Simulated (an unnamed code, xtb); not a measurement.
One start, two levels: Al3Si2, start arrangement: square pyramid, atoms in the order Si-Al-Si-Al-Al.

```xyz
5

Si    -0.1920     1.0100    -1.3604
Al    -1.6913     0.0681     0.2064
Si    -0.0155    -1.4498     0.8975
Al     1.4838    -0.5079    -0.6693
Al     0.4150     0.8797     0.9259
```
Charge 0, spin multiplicity 2.

With GFN2-xTB in xtb the first stationary point (minimum) lies 25.1 kcal/mol below the start; the network of the start is kept, and the end is three-dimensional, 8 bonds (2 Al with 3 neighbours, 1 Al with 4 neighbours, 2 Si with 3 neighbours); point group C2v.

Q: What does B3LYP (VWN5)-D3(BJ)/def2-TZVP, unrestricted in the unnamed code give from the same start?

A: A different structure: the first stationary point (minimum) lies 24.8 kcal/mol below the start; the atoms rearrange to a network that is three-dimensional, 6 bonds (3 Al with 2 neighbours, 2 Si with 3 neighbours); point group C2v.
Bond lengths (Å): Si1–Al2 2.539, Si1–Al4 2.539, Si1–Al5 2.423, Al2–Si3 2.539, Si3–Al4 2.539, Si3–Al5 2.423; angles (°): Al2–Si1–Al4 81.4, Al2–Si1–Al5 82.8, Al4–Si1–Al5 82.8, Si1–Al2–Si3 79.5, Al2–Si3–Al4 81.4, Al2–Si3–Al5 82.8, Al4–Si3–Al5 82.8, Si1–Al4–Si3 79.5, Si1–Al5–Si3 84.1. The multiplicity was held at 2; other spin states were not compared, and one may lie lower.
GFN2-xTB: This xTB method has no spin polarisation; the multiplicity only sets the occupations.
B3LYP (VWN5)-D3(BJ): Another start of this set ends 12.1 kcal/mol lower at this level (planar, 6 bonds (1 Al with 1 neighbour, 2 Al with 2 neighbours, 1 Si with 3 neighbours, 1 Si with 4 neighbours); Cs).
B3LYP (VWN5)-D3(BJ): <S²> is 0.91 against 0.75 for a pure state. Bonds are judged by distance (1.2 times the sum of covalent radii, 1.32 for bridging hydrogen, 1.5 where pieces are held stiffly; atoms across a flat four-ring of two O, N, S or halogen bridges, and doubly bridged s-block atoms, are not joined).
